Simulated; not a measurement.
Charge is removed step by step from the 7s1/2 level of Ra+, starting from [Rn] 7s1. Method: Dirac Kohn-Sham, PBE, spin-unpolarised, spherical densities, finite nucleus; Fermi nuclear charge, rms radius 5.7211 fm; computed with a radial shooting solver on a logarithmic mesh with Libxc functionals. At the starting occupation the eigenvalue is -7.692 eV. Estimate the energy to remove one whole electron from this level, the eigenvalue at the end, and how far E(n) bends from a straight line.

Answer. Delta-SCF 10.123 eV; final eigenvalue -12.562 eV; the deviation from the straight line is -0.619 eV at 0.5 electron removed, the largest on the grid computed. Slater's transition state (half an electron removed) gives 10.106 eV. Integrating minus the eigenvalue over the occupation (Janak's theorem) gives 10.123 eV. The mean slope of the eigenvalue, de/dn, is 4.87 eV per electron. Ionisation energy of Ra+ in the NIST Atomic Spectra Database: 10.147 eV (measured).

Beside tabulated values, note that spin-unpolarised runs miss the spin-polarisation part of the exchange energy of open shells.

Timing: 11 timed runs behind this took 0.12 to 0.13 s of wall time each (median 0.13 s), on one thread (processor not recorded).
